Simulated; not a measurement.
Numerical settings for neutral moscovium, [Rn] 5f14 6d10 7s2 7p3. Calculated with a radial shooting solver on a logarithmic mesh with Libxc functionals: Dirac Kohn-Sham, PBE, spin-unpolarised, spherical densities, finite nucleus; open shells are shared between the two j in proportion to 2j + 1; Fermi nuclear charge, rms radius 6.1 fm (estimated from 0.836 A^(1/3) + 0.57 fm). The defaults (mesh step 0.008 in ln r, mesh end at 40 bohr or more with all orbitals vanishing there, Anderson mixing 0.5 over 9 steps, residual threshold near 1e-9 with the energy settled to 1e-9 hartree or 1e-11 of itself, here a cap of 89 iterations) give E = -50979.800 hartree and 7p3/2 at -3.303 eV in 15 iterations. Times are rough (one thread of a shared host). Changes against that run (0 stands for a change within the tolerance of the run):

| setting | iterations | converged | E (mhartree) | e(7p3/2) (meV) | CPU (s) |
|---|---|---|---|---|---|
| mesh step in ln r 0.003 | 15 | yes | 0 | 0 | 0.54 |
| mesh step in ln r 0.02 | 15 | yes | +0.00615 | 0 | 0.09 |
| mesh step in ln r 0.08 | 2 | no | diverged | - | 0.02 |
| mesh end (bohr) 2 | 14 | level above zero | +2.89e+04 | +1.77e+05 | 0.16 |
| mesh end (bohr) 8 | 15 | yes | +10.3 | +446 | 0.2 |
| residual threshold 0.01 | 8 | yes | 0 | +0.678 | 0.14 |
| residual threshold 0.1 | 8 | yes | 0 | +0.678 | 0.15 |
| mixing 0.05 | 22 | yes | 0 | 0 | 0.32 |
| linear mixing, mixing 0.05 | 89 | no | +0.291 | -22.6 | 1 |
| linear mixing, mixing 0.5 | 31 | yes | 0 | 0 | 0.34 |
| mixing history 3 | 17 | yes | 0 | 0 | 0.22 |
| iteration cap 3 | 3 | no | +56 | -337 | 0.07 |

Settled on a wrong energy, with an occupied level pushed above zero by the early mesh end: mesh end (bohr) 2 (+28.9 hartree). Apart from these: settings that end as converged yet miss the energy by more than 1 mhartree: mesh end (bohr) 8 (+0.0103 hartree). A mesh that ends early acts as a hard wall.

Hardware used for the timed runs behind this: one thread of Arm Neoverse V2. The machines were shared with other jobs.
